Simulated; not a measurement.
Reactions of C2H8OSi2 (`C=C([SiH3])[SiH2]O`).

Calculated with an electronic-structure code (gas phase, PBE0-D4/def2-TZVP geometries, no zero-point term in ΔE). CCSD(T)/CBS adds triple-zeta CCSD(T) − MP2 to the extrapolated MP2 energy (def2 sets, frozen cores). This one scheme is used for every species. Functionals use def2-TZVPP. def2 core potentials past Kr. For Ga, Ge, In outer-core shells are correlated without core-valence functions, which leaves a few kJ/mol of doubt a bond. Scalar relativity is left out up to krypton. Each species was taken in one conformer, which may not be the lowest. Close contacts that the SMILES don't draw, and that count in the energies: H···B 1.34 Å in `BB[SiH2]O`.

| reaction | CCSD(T)/CBS(def2) (kJ/mol) |
| --- | --- |
| `C=C([SiH3])[SiH2]O` + `FBOC[SiH3]` → `O[SiH2]OBF` + `C=C([SiH3])C[SiH3]` | ? |
| `C=C([SiH3])[SiH2]O` + `C[O][In]([CH3])[SH]` → `[CH3][In]([SH])[SiH2]O` + `C=C([SiH3])OC` | 68 |
| `C=C([SiH3])[SiH2]O` + CH₃SH → `CS[SiH2]O` + `C=C[SiH3]` | -61 |
| `C=C([SiH3])[SiH2]O` + `[CH3][Ga]1[CH2][S]1` → `O[SiH2][Ga]1[CH2][S]1` + `C=C(C)[SiH3]` | 16 |
| `C=C([SiH3])[SiH2]O` + `[OH][Ge][F]` → `[F][Ge][O][SiH3]` + `C=C[SiH2]O` | -91 |
| `C=C([SiH3])[SiH2]O` + `[OH][AlH][SH]` → `C=C([SiH3])[SiH3]` + `[OH][Al]([OH])[SH]` | ? |
| `C=C([SiH3])[SiH2]O` + `CB(C)N` → `CB(C)N[SiH3]` + `C=C[SiH2]O` | -34 |
| `C=C([SiH3])[SiH2]O` + `BB` → `BB[SiH2]O` + `C=C[SiH3]` | -2 |
| `C=C([SiH3])[SiH2]O` + `O[Si](O)(Cl)Cl` → `O[Si](Cl)(Cl)O[SiH3]` + `C=C[SiH2]O` | ? |
| `C=C([SiH3])[SiH2]O` + `F[SiH2]S[SiH3]` → `O[SiH2]S[SiH2]F` + `C=C([SiH3])[SiH3]` | -8 |

Q: Fill in the missing values. (An estimate is asked.)

A: Computed: `C=C([SiH3])[SiH2]O` + `FBOC[SiH3]` → `O[SiH2]OBF` + `C=C([SiH3])C[SiH3]`: -173.6 kJ/mol; `C=C([SiH3])[SiH2]O` + `[OH][AlH][SH]` → `C=C([SiH3])[SiH3]` + `[OH][Al]([OH])[SH]`: -42.2 kJ/mol; `C=C([SiH3])[SiH2]O` + `O[Si](O)(Cl)Cl` → `O[Si](Cl)(Cl)O[SiH3]` + `C=C[SiH2]O`: -101.1 kJ/mol.

Largest T1 diagnostic: 0.015, for `O[SiH2][Ga]1[CH2][S]1`.

Wall-clock times of runs on species here (4 to 15 atoms): PBE0-D4/def2-TZVPP single point (27 runs), 0.35 to 7.5 s each on 2 to 4 threads, plus one NVIDIA H100 GPU for 3 of the runs; PBE0-D4/def2-TZVP vibrational analysis (20 runs), 7.5 s to 8.5 min each on 2 to 4 threads, plus one NVIDIA H100 GPU for one of the runs. They ran on various AMD EPYC, Arm Neoverse and Intel Xeon processors (where recorded). Some hosts and some GPUs were shared with other jobs. The program was a development build.
